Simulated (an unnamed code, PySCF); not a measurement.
Gas-phase reaction 3 R1 + R2 → 3 P1 + P2, each structure at its B3LYP-D3(BJ)/def2-TZVP stationary point, reached from a drawn start (curvature not checked).
P1, CH4 (SMILES C) (charge 0, multiplicity 1):
```xyz
5

C      0.0000     0.0000     0.0000
H      0.6289     0.6289     0.6289
H     -0.6289    -0.6289     0.6289
H      0.6289    -0.6289    -0.6289
H     -0.6289     0.6289    -0.6289
```
R1: H2 (SMILES [H][H]), charge 0, multiplicity 1.
P2, SiH4 (SMILES [SiH4]) (charge 0, multiplicity 1):
```xyz
5

Si     0.0000     0.0000     0.0000
H      0.8547     0.8547     0.8547
H     -0.8547    -0.8547     0.8547
H     -0.8547     0.8547    -0.8547
H      0.8547    -0.8547    -0.8547
```
R2: C3H10Si (SMILES C[SiH](C)C), charge 0, multiplicity 1.

P less R. No zero-point or thermal terms.

Frozen-core correlation throughout. CBS: X⁻³ extrapolation of the correlation energy, Hartree–Fock from the larger set.

Codes used: unnamed code (Gaussian basis) for Hartree–Fock, density functionals and correlated methods; PySCF for the D3/D4 terms. Each number belongs to the level named beside it.

### Question
One of these levels gives -17.38 kcal/mol for the reaction energy. Which one is it?
(A) BHLYP-D3(BJ)/def2-TZVPP
(B) SVWN5/def2-TZVPP
(C) PBE0-D3(BJ)/def2-TZVPP
(D) MP2/CBS(cc-pV(T+d)Z, cc-pV(Q+d)Z)

### Answer
B, SVWN5/def2-TZVPP. The others give -19.37 (PBE0-D3(BJ)/def2-TZVPP), -23.69 (BHLYP-D3(BJ)/def2-TZVPP), -15.07 (MP2/CBS(cc-pV(T+d)Z, cc-pV(Q+d)Z))

The unnamed code is a quantum-chemistry and plane-wave program.
